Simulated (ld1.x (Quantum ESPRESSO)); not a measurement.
# Pseudopotential generation for Br (Z = 35): TM semilocal, LDA (PZ), scalar-relativistic.

The input file (ld1.x (Quantum ESPRESSO) 7.5):

```
&input
   title='Br', zed=35., rel=1, dft='PZ', iswitch=3,
   config='[Ar] 3d10 4s1.75 4p5.25',
   nld=2, rlderiv=1.50, eminld=-4.0, emaxld=5.0, deld=0.02
 /
 &inputp
   pseudotype=1, tm=.true., lloc=1,
   nlcc=.true., new_core_ps=.true., rcore=1.30,
   file_pseudopw='Br.pp', file_wfcaegen='ae.wfc', file_wfcncgen='nc.wfc'
 /
2
4S  1  0   1.75   0.00  1.35  1.35  0.0
4P  2  1   5.25   0.00  1.25  1.25  0.0
 &test
   configts(1)='4s1.75 4p5.25'
 /
```

Command:

```bash
ld1.x < Br.in > Br.out
```

Output (shortened: banner, matrices, multipoles, cross overlaps and the repeated all-electron block are left out):

```
Program LD1 v.7.5
     --------------------------- All-electron run ----------------------------

     Br
     scalar relativistic calculation

     atomic number is 35.00
     dft =PZ   lsd =0 sic =0 latt =0  beta=0.20 tr2=1.0E-14
     Exchange-correlation= PZ
                           (   1   1   0   0   0   0   0)
     mesh =1213 r(mesh) =  98.95369 a.u. xmin = -7.00 dx = 0.01250
     1 Ry =  13.60569312 eV, c = 137.03599908

     n l     nl                  e(Ry)          e(Ha)          e(eV)
     1 0     1S 1( 2.00)      -977.2634      -488.6317    -13296.3463
     2 0     2S 1( 2.00)      -127.2223       -63.6111     -1730.9475
     2 1     2P 1( 6.00)      -112.3246       -56.1623     -1528.2538
     3 0     3S 1( 2.00)       -17.4628        -8.7314      -237.5932
     3 1     3P 1( 6.00)       -12.7597        -6.3798      -173.6043
     3 2     3D 1(10.00)        -4.9529        -2.4765       -67.3881
     4 0     4S 1( 1.75)        -1.5086        -0.7543       -20.5254
     4 1     4P 1( 5.25)        -0.5996        -0.2998        -8.1580

     final scf error:  5.4E-15 reached in  27 iterations

     Etot =   -5206.000239 Ry,   -2603.000120 Ha,  -70831.241652 eV

     Ekin =    5316.812977 Ry,    2658.406488 Ha,   72338.925754 eV
     Encl =  -12559.300554 Ry,   -6279.650277 Ha, -170877.989178 eV
     Eh   =    2213.938618 Ry,    1106.969309 Ha,   30122.169431 eV
     Exc  =    -177.451280 Ry,     -88.725640 Ha,   -2414.347659 eV

     normalization and overlap integrals

     s(1S/1S) =  1.000000  <r> =   0.0428  <r2> =    0.0025  r(max) =   0.0279
     s(2S/2S) =  1.000000  <r> =   0.1898  <r2> =    0.0425  r(max) =   0.1604
     s(2P/2P) =  1.000000  <r> =   0.1656  <r2> =    0.0336  r(max) =   0.1280
     s(3S/3S) =  1.000000  <r> =   0.5526  <r2> =    0.3514  r(max) =   0.4817
     s(3P/3P) =  1.000000  <r> =   0.5649  <r2> =    0.3741  r(max) =   0.4817
     s(3D/3D) =  1.000000  <r> =   0.5907  <r2> =    0.4332  r(max) =   0.4305
     s(4S/4S) =  1.000000  <r> =   1.6663  <r2> =    3.1914  r(max) =   1.4115
     s(4P/4P) =  1.000000  <r> =   2.0934  <r2> =    5.1738  r(max) =   1.6606

     ------------------------ End of All-electron run ------------------------

     --------------------- Generating NC pseudopotential ---------------------

      Generating local pot.: lloc=1, matching radius rcloc =   1.2500

      Computing core charge for nlcc:

       r > 1.31 : true rho core
      Core charge pseudized with two Bessel functions
      Integrated core pseudo-charge :   6.23

      Wfc   4S  rcut= 1.343  Using Troullier-Martins method

     ------------------- End of pseudopotential generation -------------------

     Computing logarithmic derivative in   1.49320
     Computing logarithmic derivative in   1.49320
     Computing the partial wave expansion
     R is outside the sphere for l=    0 j= 0.00
       no projector for channel:   1

     ---------------------- Testing the pseudopotential ----------------------

     Br
     scalar relativistic calculation

     atomic number is 35.00   valence charge is  7.00
     dft =PZ   lsd =0 sic =0 latt =0  beta=0.20 tr2=1.0E-14
     mesh =1213 r(mesh) =  98.95369 xmin = -7.00 dx = 0.01250

     n l     nl             e AE (Ry)        e PS (Ry)    De AE-PS (Ry)
     1 0     4S   1( 1.75)       -1.50859       -1.50860        0.00001
     2 1     4P   1( 5.25)       -0.59960       -0.59958       -0.00002

     eps = 3.1E-15  iter = 23

     Etot =   -5206.000239 Ry,   -2603.000120 Ha,  -70831.241652 eV
     Etotps =   -37.275822 Ry,     -18.637911 Ha,    -507.163401 eV

     Ekin =       8.896968 Ry,       4.448484 Ha,     121.049418 eV
     Encl =     -52.083452 Ry,     -26.041726 Ha,    -708.631467 eV
     Ehrt =      22.325118 Ry,      11.162559 Ha,     303.748705 eV
     Ecxc =     -16.400814 Ry,      -8.200407 Ha,    -223.144443 eV
     (Ecc =     -10.341699 Ry,      -5.170849 Ha,    -140.705982 eV)
     Epseu=      -0.013642 Ry,      -0.006821 Ha,      -0.185613 eV

     ---------------------- End of pseudopotential test ----------------------
```

Generation and configuration tests took about 1.7 s on one core of a shared server CPU.

Transferability test of the new file with ld1.x, input:

```
&input
   title='Br', zed=35., rel=1, dft='PZ', iswitch=2,
   config='[Ar] 3d10 4s1.75 4p5.25'
 /
 &test
   file_pseudo='Br.pp', nconf=10,
   configts(1)='4s1.75 4p5.25',
   configts(2)='4s2 4p5',
   configts(3)='4s2 4p4',
   configts(4)='4s2 4p3',
   configts(5)='4s1 4p5',
   configts(6)='4s2 4p5.3',
   configts(7)='4s1 4p6',
   configts(8)='4s2 4p1',
   configts(9)='4s1.75 4p5.25', lsdts(9)=1,
   configts(10)='4s2 4p5', lsdts(10)=1
 /
```

```bash
ld1.x < Br.test.in > Br.test.out
```

Pseudopotential blocks of its output, shortened (energy terms left out):

```
     ---------------------- Testing the pseudopotential ----------------------

     n l     nl             e AE (Ry)        e PS (Ry)    De AE-PS (Ry)
     1 0     4S   1( 1.75)       -1.50859       -1.50860        0.00001
     2 1     4P   1( 5.25)       -0.59960       -0.59958       -0.00002

     eps = 4.4E-15  iter = 23

     Etot =   -5206.000239 Ry,   -2603.000120 Ha,  -70831.241652 eV
     Etotps =   -37.275823 Ry,     -18.637911 Ha,    -507.163403 eV

     ---------------------- End of pseudopotential test ----------------------

          ---------------------- Testing the pseudopotential ----------------------

     n l     nl             e AE (Ry)        e PS (Ry)    De AE-PS (Ry)
     1 0     4S   1( 2.00)       -1.49361       -1.49365        0.00005
     2 1     4P   1( 5.00)       -0.58851       -0.58853        0.00002

     eps = 9.6E-15  iter = 23

     Etot =   -5206.226989 Ry,   -2603.113494 Ha,  -70834.326738 eV
     Etotps =   -37.502592 Ry,     -18.751296 Ha,    -510.248764 eV
     dEtot_ae =      -0.226750 Ry
     dEtot_ps =      -0.226770 Ry,   Delta E=       0.000020 Ry

     ---------------------- End of pseudopotential test ----------------------

          ---------------------- Testing the pseudopotential ----------------------

     n l     nl             e AE (Ry)        e PS (Ry)    De AE-PS (Ry)
     1 0     4S   1( 2.00)       -2.24847       -2.24800       -0.00046
     2 1     4P   1( 4.00)       -1.29619       -1.29583       -0.00036

     eps = 2.2E-15  iter = 14

     Etot =   -5205.292947 Ry,   -2602.646473 Ha,  -70821.618450 eV
     Etotps =   -36.568545 Ry,     -18.284272 Ha,    -497.540395 eV
     dEtot_ae =       0.707292 Ry
     dEtot_ps =       0.707278 Ry,   Delta E=       0.000014 Ry

     ---------------------- End of pseudopotential test ----------------------

          ---------------------- Testing the pseudopotential ----------------------

     n l     nl             e AE (Ry)        e PS (Ry)    De AE-PS (Ry)
     1 0     4S   1( 2.00)       -3.09196       -3.09125       -0.00071
     2 1     4P   1( 3.00)       -2.08969       -2.08923       -0.00045

     eps = 4.5E-15  iter = 10

     Etot =   -5203.606627 Ry,   -2601.803313 Ha,  -70798.674895 eV
     Etotps =   -34.882394 Ry,     -17.441197 Ha,    -474.599143 eV
     dEtot_ae =       2.393613 Ry
     dEtot_ps =       2.393429 Ry,   Delta E=       0.000184 Ry

     ---------------------- End of pseudopotential test ----------------------

          ---------------------- Testing the pseudopotential ----------------------

     n l     nl             e AE (Ry)        e PS (Ry)    De AE-PS (Ry)
     1 0     4S   1( 1.00)       -2.30897       -2.30820       -0.00076
     2 1     4P   1( 5.00)       -1.34399       -1.34344       -0.00055

     eps = 6.0E-16  iter = 14

     Etot =   -5204.334312 Ry,   -2602.167156 Ha,  -70808.575561 eV
     Etotps =   -35.610021 Ry,     -17.805010 Ha,    -484.499015 eV
     dEtot_ae =       1.665927 Ry
     dEtot_ps =       1.665802 Ry,   Delta E=       0.000125 Ry

     ---------------------- End of pseudopotential test ----------------------

          ---------------------- Testing the pseudopotential ----------------------

     n l     nl             e AE (Ry)        e PS (Ry)    De AE-PS (Ry)
     1 0     4S   1( 2.00)       -1.28912       -1.28929        0.00017
     2 1     4P   1( 5.30)       -0.39710       -0.39720        0.00010

     eps = 2.9E-15  iter = 23

     Etot =   -5206.374526 Ry,   -2603.187263 Ha,  -70836.334085 eV
     Etotps =   -37.650171 Ry,     -18.825086 Ha,    -512.256675 eV
     dEtot_ae =      -0.374287 Ry
     dEtot_ps =      -0.374349 Ry,   Delta E=       0.000062 Ry

     ---------------------- End of pseudopotential test ----------------------

          ---------------------- Testing the pseudopotential ----------------------

     n l     nl             e AE (Ry)        e PS (Ry)    De AE-PS (Ry)
     1 0     4S   1( 1.00)       -1.55217       -1.55203       -0.00015
     2 1     4P   1( 6.00)       -0.63192       -0.63176       -0.00015

     eps = 1.0E-15  iter = 23

     Etot =   -5205.314276 Ry,   -2602.657138 Ha,  -70821.908652 eV
     Etotps =   -36.589808 Ry,     -18.294904 Ha,    -497.829695 eV
     dEtot_ae =       0.685963 Ry
     dEtot_ps =       0.686015 Ry,   Delta E=      -0.000052 Ry

     ---------------------- End of pseudopotential test ----------------------

          ---------------------- Testing the pseudopotential ----------------------

     n l     nl             e AE (Ry)        e PS (Ry)    De AE-PS (Ry)
     1 0     4S   1( 2.00)       -4.97632       -4.98047        0.00415
     2 1     4P   1( 1.00)       -3.87099       -3.87621        0.00521  !

     eps = 1.7E-16  iter =  7

     Etot =   -5197.684761 Ry,   -2598.842381 Ha,  -70718.103813 eV
     Etotps =   -28.956932 Ry,     -14.478466 Ha,    -393.979128 eV
     dEtot_ae =       8.315478 Ry
     dEtot_ps =       8.318891 Ry,   Delta E=      -0.003413 Ry

     ---------------------- End of pseudopotential test ----------------------

          ---------------------- Testing the pseudopotential ----------------------

     n l     nl             e AE (Ry)        e PS (Ry)    De AE-PS (Ry)
     1 0     4S   1( 1.00)       -1.53290       -1.53323        0.00033
     2 1     4P   1( 3.00)       -0.62100       -0.62111        0.00011
     1 0     4S   2( 0.75)       -1.48064       -1.48033       -0.00030
     2 1     4P   2( 2.25)       -0.57519       -0.57505       -0.00014

     eps = 9.0E-15  iter = 25

     Etot =   -5206.012077 Ry,   -2603.006039 Ha,  -70831.402714 eV
     Etotps =   -37.287749 Ry,     -18.643874 Ha,    -507.325666 eV
     dEtot_ae =      -0.011838 Ry
     dEtot_ps =      -0.011926 Ry,   Delta E=       0.000088 Ry

     ---------------------- End of pseudopotential test ----------------------

          ---------------------- Testing the pseudopotential ----------------------

     n l     nl             e AE (Ry)        e PS (Ry)    De AE-PS (Ry)
     1 0     4S   1( 1.00)       -1.51583       -1.51613        0.00029
     2 1     4P   1( 3.00)       -0.60906       -0.60917        0.00011
     1 0     4S   2( 1.00)       -1.46743       -1.46724       -0.00018
     2 1     4P   2( 2.00)       -0.56451       -0.56444       -0.00007

     eps = 8.9E-15  iter = 26

     Etot =   -5206.238111 Ry,   -2603.119055 Ha,  -70834.478057 eV
     Etotps =   -37.513761 Ry,     -18.756881 Ha,    -510.400724 eV
     dEtot_ae =      -0.237871 Ry
     dEtot_ps =      -0.237939 Ry,   Delta E=       0.000067 Ry

     ---------------------- End of pseudopotential test ----------------------
```
